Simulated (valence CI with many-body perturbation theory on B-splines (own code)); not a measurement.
## E1 transitions of Cf LXXXV

Calculated by valence CI with perturbative core correlation (CI+MBPT): four valence electrons over a frozen Dirac-Fock core [Ne], radial functions for each j: 11 s, 11 p, 10 d, 8 f, 5 g, 2 h, with the one-electron correlation potential Σ1 (screened to all orders), the two-electron term Σ2, the three-electron term Σ3, Breit, model QED; selected single and double excitations, second order for the rest, scaled by the run's own slope (own B-spline code, finite nucleus).

The last digits are not significant, and no measured levels were compared; by estimate large intervals hold to a few tenths of a per cent, small ones and those within an open d or f shell to about a per cent. Among the levels kept, up to 600 cm⁻¹ of a level comes from second order outside the variational space, and about a tenth of that is noise between levels of different J, which matters for small intervals.

Lines 51 to 100 of 541 in falling wavelength, among levels below 5467.3 eV, chosen from the strongest by gf and those to the six lowest levels. Wavelengths and rates use the calculated energies. Electric multipoles are in the length gauge, E1 and E2 with the static RPA response of the core. Weak lines are less certain than strong ones. Lines between different terms over intervals too small for the method are left out, as are lines whose strength nearly cancels. Where a level lies close to another of its J and parity, the split of strength between their lines is uncertain. The highest levels of a list are the least certain.

Levels are named by their leading jj configuration (3d3/2^4 stands for four electrons in 3d with j = 3/2), which in mixed levels can hold well under half, so a name can repeat and another be missing. Letters in brackets count levels of one name in rising energy.

```csv
λ vac (Å),Upper,Lower,A (s⁻¹),S (a.u.)
40.18,(3p1/2^2 3d3/2 3d5/2) J=4,(3s 3p1/2 3d3/2 3d5/2) J=4 [b],6.49e+10,1.87e-02
40.13,(3p1/2^2 3d3/2 3d5/2) J=3,(3p1/2^2 3p3/2 3d5/2) J=2,5.00e+10,1.12e-02
40.02,(3s 3p3/2 3d3/2^2) J=3 [a],(3s 3p3/2^2 3d3/2) J=4,1.10e+11,2.43e-02
40.00,(3p1/2^2 3d3/2^2) J=2,(3s 3p1/2 3d3/2^2) J=2 [b],9.45e+10,1.49e-02
39.97,(3p1/2^2 3p3/2 3d5/2) J=2,(3s 3p1/2 3p3/2 3d5/2) J=3 [b],1.14e+11,1.79e-02
39.90,(3p1/2^2 3d3/2 3d5/2) J=2,(3p1/2^2 3p3/2 3d5/2) J=3,1.17e+11,1.83e-02
39.88,(3p1/2^2 3d3/2^2) J=2,(3s 3p1/2 3d3/2^2) J=3,1.48e+11,2.32e-02
39.71,(3p1/2^2 3d5/2^2) J=4,(3s 3p1/2 3d5/2^2) J=5,1.41e+11,3.91e-02
39.70,(3p1/2^2 3p3/2 3d5/2) J=4,(3s 3p1/2 3p3/2 3d5/2) J=5,7.78e+10,2.16e-02
39.67,(3p1/2^2 3p3/2^2) J=2,(3s 3p1/2 3p3/2^2) J=3,1.39e+11,2.14e-02
39.66,(3s 3p1/2 3d3/2^2) J=3,(3s 3p1/2 3p3/2 3d3/2) J=4,1.09e+11,2.34e-02
39.54,(3p1/2^2 3d3/2 3d5/2) J=4,(3s 3p1/2 3d3/2 3d5/2) J=5,1.42e+11,3.90e-02
39.42,(3s^2 3p1/2 3d3/2) J=2,(3s^2 3p1/2 3p3/2) J=1,7.91e+07,1.20e-05
38.97,(3p1/2^2 3p3/2 3d5/2) J=3,(3s 3p1/2 3p3/2 3d5/2) J=4 [b],6.53e+10,1.34e-02
38.96,(3p1/2^2 3d3/2 3d5/2) J=3,(3s 3p1/2 3d3/2 3d5/2) J=4 [a],1.38e+11,2.83e-02
38.74,(3p1/2^2 3p3/2 3d3/2) J=1,(3p1/2^2 3p3/2^2) J=2,1.46e+11,1.25e-02
38.56,(3s 3p1/2^2 3d3/2) J=1,(3s 3p1/2^2 3p3/2) J=2,1.44e+10,1.22e-03
38.11,(3s 3p1/2 3d3/2 3d5/2) J=4 [b],(3s 3p1/2 3p3/2 3d5/2) J=4 [b],4.25e+10,1.04e-02
37.98,(3s 3p1/2 3d3/2 3d5/2) J=4 [a],(3s 3p1/2 3p3/2 3d5/2) J=5,6.04e+10,1.47e-02
37.25,(3s 3p1/2^2 3d3/2) J=2,(3s 3p1/2^2 3p3/2) J=2,1.61e+10,2.05e-03
35.96,(3p1/2^2 3p3/2 3d5/2) J=4,(3s 3p1/2 3p3/2 3d5/2) J=4 [a],6.21e+10,1.28e-02
32.87,(3s^2 3p1/2 3d3/2) J=1,(3s^2 3p1/2 3p3/2) J=2,2.29e+10,1.20e-03
31.85,(3s^2 3p1/2 3d3/2) J=1,(3s^2 3p1/2 3p3/2) J=1,2.17e+09,1.04e-04
22.56,(3s 3p1/2 3d5/2^2) J=3 [b],(3s^2 3d3/2 3d5/2) J=2,1.43e+11,5.66e-03
22.16,(3s 3p1/2 3d5/2^2) J=4 [b],(3s^2 3d3/2 3d5/2) J=3,2.65e+11,1.28e-02
21.73,(3s 3p1/2 3d3/2 3d5/2) J=3 [d],(3s^2 3d3/2^2) J=2,3.25e+11,1.15e-02
21.40,(3p1/2^2 3d5/2^2) J=4,(3s 3p1/2 3d3/2 3d5/2) J=3 [c],1.79e+11,7.81e-03
20.77,(3s 3p1/2 3d5/2^2) J=3 [b],(3s 3p1/2 3p3/2 3d5/2) J=2 [d],8.20e+11,2.54e-02
20.66,(3s 3p1/2^2 3d5/2) J=3,(3s^2 3p1/2 3d3/2) J=2,1.78e+10,5.43e-04
20.65,(3s 3p1/2 3d3/2 3d5/2) J=3 [b],(3s 3p1/2 3p3/2 3d3/2) J=3 [c],2.34e+11,7.11e-03
20.53,(3s 3p1/2 3d5/2^2) J=2 [b],(3s 3p1/2 3p3/2 3d5/2) J=2 [d],2.50e+11,5.34e-03
20.45,(3s 3p1/2 3d3/2 3d5/2) J=4 [b],(3s 3p1/2 3p3/2 3d3/2) J=3 [c],5.46e+11,2.07e-02
20.41,(3s 3p1/2 3d5/2^2) J=3 [a],(3s 3p1/2 3p3/2 3d5/2) J=2 [c],2.82e+11,8.29e-03
20.40,(3s 3p1/2 3d5/2^2) J=4 [a],(3s 3p1/2 3p3/2 3d5/2) J=3 [b],2.01e+11,7.59e-03
20.37,(3s 3p1/2 3d5/2^2) J=5,(3s 3p1/2 3p3/2 3d5/2) J=4 [c],6.35e+11,2.92e-02
20.35,(3s 3p1/2 3d3/2 3d5/2) J=2 [b],(3s 3p1/2 3p3/2 3d3/2) J=1 [c],2.49e+11,5.18e-03
20.34,(3s 3p1/2 3d5/2^2) J=4 [b],(3s 3p1/2 3p3/2 3d5/2) J=3 [d],9.80e+11,3.66e-02
20.23,(3s 3p1/2 3d5/2^2) J=3 [b],(3s 3p1/2 3p3/2 3d5/2) J=3 [d],4.23e+11,1.21e-02
20.21,(3s 3p1/2 3p3/2 3d5/2) J=2 [b],(3s 3p1/2 3p3/2^2) J=2 [b],3.61e+11,7.34e-03
20.21,(3s^2 3d5/2^2) J=2,(3s^2 3p3/2 3d5/2) J=1,7.20e+11,1.47e-02
20.19,(3s 3p1/2 3d5/2^2) J=3 [b],(3s 3p1/2 3p3/2 3d5/2) J=2 [c],6.47e+11,1.84e-02
20.18,(3s 3p3/2^2 3d5/2) J=1 [a],(3s 3p3/2^3) J=2,7.77e+11,9.45e-03
20.16,(3s^2 3d5/2^2) J=4,(3s^2 3p3/2 3d5/2) J=3,1.92e+12,6.97e-02
20.13,(3s 3p3/2^2 3d5/2) J=3 [a],(3s 3p3/2^3) J=2,4.15e+11,1.17e-02
20.11,(3p1/2^2 3d5/2^2) J=2,(3p1/2^2 3p3/2 3d5/2) J=1,4.39e+11,8.81e-03
20.09,(3s 3p1/2 3d3/2 3d5/2) J=4 [b],(3s 3p1/2 3p3/2 3d3/2) J=3 [b],3.49e+11,1.26e-02
20.07,(3s 3p1/2 3d3/2 3d5/2) J=1 [b],(3s 3p1/2 3p3/2 3d3/2) J=1 [c],6.93e+11,8.29e-03
20.06,(3s 3p1/2 3d5/2^2) J=1 [a],(3s 3p1/2 3p3/2 3d5/2) J=0,4.12e+11,4.93e-03
20.01,(3p1/2^2 3d5/2^2) J=4,(3p1/2^2 3p3/2 3d5/2) J=3,9.09e+11,3.23e-02
20.00,(3s 3p1/2 3d5/2^2) J=2 [b],(3s 3p1/2 3p3/2 3d5/2) J=3 [d],2.55e+11,5.03e-03
```

The run behind this took 3.2 min of wall time on one thread of Intel Xeon Platinum 8175M (Skylake/Cascade Lake). The host was shared with other jobs.
